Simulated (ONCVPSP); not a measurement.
## Ranking ONCV potentials for Fr

All share these settings but for the change named:

* Element: francium
* Generator: ONCVPSP 4.0.1
* Type: optimised norm-conserving Vanderbilt (ONCV)
* Functional: PBE
* Relativity: scalar-relativistic
* Frozen core: [Xe] 4f14 5d10
* Valence charge: 9
* Reference configuration: 6s2 6p6 7s0.75 (charge +0.25)
* Partial waves: 6s+7s: rc 3.00 bohr, ncon 3, nbas 6, qcut 4.1 1/bohr, 2 projectors; 6p: rc 2.70 bohr, ncon 5, nbas 8, qcut 5.8 1/bohr, 3 projectors, debl 1.5 Ha; d scattering state at 0.31 Ha: rc 3.10 bohr, ncon 3, nbas 6, qcut 3.1 1/bohr, 3 projectors, debl 3.3 Ha
* Local potential: polynomial inside 2.15 bohr (lpopt 2, dvloc0 0 Ha)
* Core correction: Teter function, fcfact 2, rcfact 1.1

In the d channel the program set the typed energies aside and used 0.050, 3.350, 6.650 Ha.

Test errors are all-electron minus pseudo excitation energies from the reference, over 6s2 6p6 7s1; 6s2 6p6 7s0; 6s2 6p6 7s0.5; 6s2 6p5 7s1. None of these files shows a bound ghost.

The base gives 13.1 meV.

Of 8 variants that were run, those that failed, showed a ghost or another fault, or gave nearly equal values are left out.

A variant can come out equal or close to the base, since the largest error may sit in a test that the change hardly touches while other tests move.

(1) Rank these variants by their largest absolute test error, smallest first.
A. s: rc 4.26
B. s: rc 3.08
C. s: rc 3.68

Results:

(1) A (8.2 meV), C (11.2 meV), B (12.8 meV).

Cost: 4 timed runs behind this needed 5.6 to 6 s of wall time each, on one thread (processor not recorded).
